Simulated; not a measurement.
Consider the formal exchange of groups at the Si–O bond: `C[Si](C)(C)[O][Cu]` + `CC(C)C` → `C[SiH](C)C` + `CC(C)(C)[O][Cu]`.

Computed with an electronic-structure code on PBE0-D4/def2-TZVP structures; ΔE is electronic, products minus reactants. CCSD(T)/CBS is the MP2 limit (def2-TZVPP, def2-QZVPP) plus CCSD(T) − MP2 in def2-TZVPP, frozen cores. DFT in def2-TZVPP. B3LYP here is the variant with VWN-RPA as its local correlation; programs differ in this. Scalar relativity is left out up to krypton. One conformer a species, not always the lowest.

```tsv
species	B3LYP energy (Eh)
`C[Si](C)(C)[O][Cu]`	-2125.22562
`CC(C)C`	-158.52490
`C[SiH](C)C`	-409.95171
`CC(C)(C)[O][Cu]`	-1873.72978
```

Problem. Work out ΔE.

Solution. ΔE = (-409.95171) + (-1873.72978) − (-2125.22562) − (-158.52490) = 0.06903 Eh = +181.2 kJ/mol. CCSD(T)/CBS gives +186.9 kJ/mol.

Problem. What do rigid-rotor, harmonic-oscillator terms from PBE0-D4/def2-TZVP frequencies (298.15 K, 1 bar) make of the CCSD(T)/CBS value? (An estimate is asked.)

Solution. The program gave: ΔZPE = -7.5 kJ/mol, ΔH = +178.3 kJ/mol, ΔS = -15 J/(mol·K), ΔG = +182.6 kJ/mol. Modes under 50 cm⁻¹ make the entropy rough.

Largest T1 diagnostic among the species: 0.029, so the coupled-cluster value is less sure than usual.

Leaving LDA and LC-ωPBE aside and taking each functional with its dispersion term where it has one, the values, not all of them listed here, spread over 32.7 kJ/mol, from revPBE-D4 to BHLYP-D4. LDA lies −9.6 kJ/mol from PBE without D4. From PBE to PBE0 (25 % exact exchange), in def2-TZVPP and without D4, ΔE moves by +13.3 kJ/mol. In def2-TZVPP, CCSD(T) changes the Hartree–Fock value by −17.6 kJ/mol (the triples alone add −4.7 kJ/mol) and MP2 by −7.9 kJ/mol.

Wall-clock times of runs on species here (14 to 15 atoms): revPBE-D4/def2-TZVPP single point (4 runs), 1.2 to 19 s each on 2 to 4 threads, plus one NVIDIA H100 GPU for 2 of the runs; PBE0-D4/def2-TZVP vibrational analysis (4 runs), 83 s to 4.1 min each on 2 to 4 threads, plus one NVIDIA H100 GPU for 2 of the runs. They ran on AMD EPYC 7R13 or Intel Xeon 6975P-C (where recorded). Some hosts and some GPUs were shared with other jobs. The program was a development build.
